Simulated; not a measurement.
Es IV, configuration [Rn] 5f(5/2: 6, 7/2: 3) 6d(3/2: 1, 5/2: 0) (not the ground configuration).

Calculated with a radial shooting solver on a logarithmic mesh with Libxc functionals: Dirac Kohn-Sham, relativistic LDA (MacDonald-Vosko exchange, VWN5 correlation), spin-unpolarised, spherical densities, finite nucleus; Fermi nuclear charge, rms radius 5.85 fm (estimated from 0.836 A^(1/3) + 0.57 fm).

Energy parts (hartree):
| part | energy |
|---|---|
| total | -33861.9187 |
| kinetic | 43042.7910 |
| electron-nucleus | -88855.6345 |
| Hartree | 12392.7508 |
| exchange-correlation | -441.8260 |

Orbitals (lengths in bohr, moments of r in powers of bohr; r(90%) holds 90 % of the orbital's charge):
| orbital | occ. | eigenvalue (hartree) | r(90%) | <1/r> | <r^4> | <r^2> | small-component weight |
|---|---|---|---|---|---|---|---|
| 1s1/2 | 2 | -5052.339 | 0.0229 | 139.7 | 1.341e-07 | 0.0002139 | 1.50e-01 |
| 2s1/2 | 2 | -972.7294 | 0.0805 | 35.95 | 0.00001747 | 0.003107 | 3.60e-02 |
| 2p1/2 | 2 | -941.9523 | 0.0692 | 35.96 | 9.721e-06 | 0.002100 | 3.62e-02 |
| 2p3/2 | 4 | -741.5226 | 0.0840 | 24.74 | 0.00002085 | 0.003254 | 2.97e-02 |
| 3s1/2 | 2 | -252.3474 | 0.196 | 12.98 | 0.0006183 | 0.02014 | 1.25e-02 |
| 3p1/2 | 2 | -237.9834 | 0.187 | 12.90 | 0.0005151 | 0.01791 | 1.25e-02 |
| 3p3/2 | 4 | -190.8494 | 0.215 | 9.910 | 0.0008959 | 0.02392 | 1.05e-02 |
| 3d3/2 | 4 | -168.2030 | 0.191 | 9.823 | 0.0005542 | 0.01775 | 1.04e-02 |
| 3d5/2 | 6 | -159.0083 | 0.199 | 9.267 | 0.0006463 | 0.01933 | 9.99e-03 |
| 4s1/2 | 2 | -67.87048 | 0.408 | 5.576 | 0.01208 | 0.09188 | 4.67e-03 |
| 4p1/2 | 2 | -61.18156 | 0.409 | 5.472 | 0.01203 | 0.09062 | 4.58e-03 |
| 4p3/2 | 4 | -48.42328 | 0.462 | 4.442 | 0.01969 | 0.1165 | 3.82e-03 |
| 4d3/2 | 4 | -37.81986 | 0.464 | 4.275 | 0.01970 | 0.1134 | 3.62e-03 |
| 4d5/2 | 6 | -35.52658 | 0.479 | 4.078 | 0.02245 | 0.1213 | 3.44e-03 |
| 4f5/2 | 6 | -21.48144 | 0.473 | 3.842 | 0.02109 | 0.1101 | 3.10e-03 |
| 4f7/2 | 8 | -20.84548 | 0.480 | 3.767 | 0.02244 | 0.1138 | 3.03e-03 |
| 5s1/2 | 2 | -16.53234 | 0.817 | 2.535 | 0.1975 | 0.3760 | 1.62e-03 |
| 5p1/2 | 2 | -13.77111 | 0.849 | 2.425 | 0.2280 | 0.4006 | 1.52e-03 |
| 5p3/2 | 4 | -10.46618 | 0.963 | 2.031 | 0.3778 | 0.5154 | 1.24e-03 |
| 5d3/2 | 4 | -6.40595 | 1.07 | 1.816 | 0.5792 | 0.6222 | 1.03e-03 |
| 5d5/2 | 6 | -5.90976 | 1.11 | 1.738 | 0.6710 | 0.6690 | 9.63e-04 |
| 6s1/2 | 2 | -3.30336 | 1.78 | 1.074 | 4.450 | 1.766 | 4.08e-04 |
| 6p1/2 | 2 | -2.45504 | 1.99 | 0.9632 | 6.782 | 2.151 | 3.34e-04 |
| 6p3/2 | 4 | -1.89387 | 2.33 | 0.7985 | 12.69 | 2.939 | 2.44e-04 |
| 5f5/2 | 6 | -1.44725 | 1.65 | 1.258 | 3.377 | 1.322 | 5.39e-04 |
| 5f7/2 | 3 | -1.37362 | 1.70 | 1.224 | 3.805 | 1.396 | 5.15e-04 |
| 6d3/2 | 1 | -0.95437 | 3.25 | 0.5750 | 47.05 | 5.486 | 1.26e-04 |
| 6d5/2 | 0 | -0.90927 | 3.38 | 0.5488 | 55.22 | 5.957 | 1.15e-04 |

The highest occupied level is 6d3/2 at -25.970 eV. The electron density at the nucleus is 1.099e+07 e/bohr^3. The density falls to 0.001 e/bohr^3 at r = 3.56 bohr. Summed over all electrons, <r^2> = 51.28 bohr^2, which gives a Langevin (diamagnetic) susceptibility term of -40.6 x 10^-6 cm^3/mol.

The run behind this took 0.3 s on one thread (processor not recorded).
